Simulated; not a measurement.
Neutral tennessine, configuration [Rn] 5f14 6d10 7s2 7p5 (a chosen configuration; the ground configuration is not known).

Method: scalar-relativistic Kohn-Sham, PBEsol, spin-polarised, spherical densities, point nucleus; open shells are filled with parallel spins first (spin-orbit coupling, left out, can overturn this in heavy ions); computed with a radial shooting solver on a logarithmic mesh with Libxc functionals.

Energy parts (hartree):
part                        energy
total                  -53172.8184
kinetic                 76167.4522
electron-nucleus      -147086.7381
Hartree                 18482.7264
exchange-correlation     -736.2589

Orbitals (lengths in bohr, moments of r in powers of bohr):
orbital  occ.  eigenvalue (hartree)   <1/r>
1s up       1             -8091.813   222.5
1s down     1             -8091.813   222.5
2s up       1             -1688.675   52.06
2s down     1             -1688.675   52.06
2p up       3             -1205.453   33.36
2p down     3             -1205.453   33.36
3s up       1             -457.3473   18.04
3s down     1             -457.3470   18.04
3p up       3             -329.6881   13.09
3p down     3             -329.6878   13.09
3d up       5             -263.0302   11.66
3d down     5             -263.0300   11.66
4s up       1             -134.0274   7.780
4s down     1             -134.0271   7.780
4p up       3             -92.99153   5.982
4p down     3             -92.99121   5.982
4d up       5             -67.69714   5.320
4d down     5             -67.69681   5.320
4f up       7             -45.11021   4.942
4f down     7             -45.10990   4.942
5s up       1             -36.76044   3.685
5s down     1             -36.75986   3.685
5p up       3             -22.97871   2.891
5p down     3             -22.97816   2.891
5d up       5             -13.59510   2.477
5d down     5             -13.59443   2.477
5f up       7              -5.13609   2.066
5f down     7              -5.13520   2.066
6s up       1              -7.72549   1.719
6s down     1              -7.72405   1.719
6p up       3              -3.78200   1.297
6p down     3              -3.78065   1.298
6d up       5              -1.14329  0.9599
6d down     5              -1.13908  0.9621
7s up       1              -0.93570  0.7013
7s down     1              -0.92307  0.7048
7p up       3              -0.23591  0.4429
7p down     2              -0.21638  0.4415

The highest occupied level is 7p down at -5.888 eV. Spin moment in Bohr magnetons: 1.

Run time: the calculation behind this took 0.54 s of wall time on one thread of Arm Neoverse N1. The host was shared with other jobs, which can slow a run.
